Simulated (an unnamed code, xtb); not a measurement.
Molecule: MgH, charge 0, multiplicity 2. SMILES: [MgH]

Atoms: Mg1, H2. Bonds: Mg1-H2.

Optimised bond lengths (Å) and angles (degrees) at several levels: GFN-FF with xtb; SVWN5/def2-TZVP with the unnamed code; PBE0/def2-TZVP with the unnamed code; wB97X-V/def2-TZVP with the unnamed code; MP2/def2-TZVP with the unnamed code.

| coordinate | GFN-FF | SVWN5/def2-TZVP | PBE0/def2-TZVP | wB97X-V/def2-TZVP | MP2/def2-TZVP |
|---|---|---|---|---|---|
| Mg1-H2 | 1.762 | 1.754 | 1.744 | (withheld) | 1.727 |

### Question
Some entries are withheld; supply them.

### Answer

- Mg1-H2, wB97X-V/def2-TZVP: 1.734
